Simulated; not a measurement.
PBE-D3(BJ) against PBE0-D3(BJ) for TiCl(OH)3, multiplicity 1. Each level is taken at its own relaxed geometries (where no basis is named, def2-TZVP; DFT functionals carry a dispersion term only where D3 is named).

The structure compared is the lowest at PBE0-D3(BJ) among those that both levels reach and that pass the checks made (modes over 15 cm⁻¹, clear bonding, no singlet with degenerate open orbitals and, where defined, T1 under 0.022 for singlets or 0.03 for open shells and <S²> within 0.1 of the pure value). Its geometry at PBE0-D3(BJ):

```xyz
8

Ti    -0.1211    -0.2697    -0.1274
O     -0.2227    -0.3593     1.6493
H     -0.7777     0.0866     2.2911
O      1.5825    -0.0966    -0.6206
H      2.4092    -0.1923    -0.1449
O     -1.0570     1.1303    -0.7098
H     -0.8564     1.8329    -1.3301
Cl    -0.9567    -2.1318    -1.0078
```
Charge 0, spin multiplicity 1.

```csv
quantity,PBE-D3(BJ),PBE0-D3(BJ),PBE-D3(BJ) − PBE0-D3(BJ)
"tetrahedral (C1) above tetrahedral (C3) [another conformation, Cl–Ti–O–H torsions 25/96/110° against 108°] (kcal/mol)",0.6,0.6,0.0
"tetrahedral (Cs) above tetrahedral (C3) [another conformation, Cl–Ti–O–H torsions 0/89/90° against 108°] (kcal/mol)",0.7,0.7,0.0
mean Cl–Ti bond (Å),2.236,2.223,+0.013
mean O–H bond (Å),0.970,0.959,+0.012
mean O–Ti bond (Å),1.805,1.782,+0.023
highest mode (cm⁻¹),3766,3930,-164
harmonic zero-point energy (kcal/mol),24.17,25.08,-0.92
```

Energy differences are electronic, without zero-point terms. The ab initio and DFT runs are restricted. Only some starts were tried; other isomers or loose complexes may lie lower. Modes are matched by rank, not by symmetry. 

PBE0-D3(BJ) is itself an approximate functional, so these are differences between two approximations. Differences are taken before rounding.
Like structures have the same bonds, angles within 12° and torsions within 30°; open shells and d-metal species must also agree within 0.045 Å and 12 % in the top mode, and such a diatomic may not be both longer by over 0.015 Å and stiffer by over 3 % at one level, to screen out the grossest mismatches of electronic state.
Bonds are judged by distance (1.2 times the sum of covalent radii, 1.32 for bridging hydrogen, 1.5 where pieces are held stiffly; atoms across a flat four-ring of two O, N, S or halogen bridges, and doubly bridged s-block atoms, are not joined).
